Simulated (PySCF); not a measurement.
How methods differ on the ionisation energy of Bk⁵⁶⁺

Bk⁵⁶⁺ [Kr] 4d5 (6S) → Bk⁵⁷⁺ [Kr] 4d4 (5D), as a difference of total energies. All numbers are calculated (PySCF 2.14, scalar relativity by spin-free X2C-1e, in an uncontracted even-tempered set (18 s from 8 bohr⁻², ratio 2.5; 14 p from 10 bohr⁻², ratio 2.5; 8 d from 10 bohr⁻², ratio 2.5; 4 f from 46 bohr⁻², ratio 2.7; 3 g from 69 bohr⁻², ratio 2.7)). Correlated levels: outer shells: [Ar] 3d10 frozen; virtual orbitals above 40 to 60 times the deepest correlated orbital energy dropped. The calculations carry no spin-orbit coupling.

```json
{"method": "UHF", "ionisation energy (eV)": "3515.4"}
{"method": "PBE", "ionisation energy (eV)": "3514.7"}
{"method": "PBE0", "ionisation energy (eV)": "3515.4"}
{"method": "MP2 (outer shells)", "ionisation energy (eV)": "3515.3"}
{"method": "SCS-MP2 (outer shells)", "ionisation energy (eV)": "3515.1"}
```

**Question.** Estimate what LDA gives.

**Answer.** 3514.5 eV, closest to PBE among the rows shown.

**Question.** Estimate what r2SCAN gives.

**Answer.** 3516.3 eV, closest to UHF among the rows shown.

Spin-orbit coupling is strong in these open shells (close to jj coupling). The scalar numbers leave it out and a first-order estimate fails, so it can dominate the gap to the real levels.

Breit and QED terms and the two-electron picture change are absent.

For comparison: 3469 ± 5 eV (theoretical estimate listed by NIST; NIST Atomic Spectra Database, ionization energies).
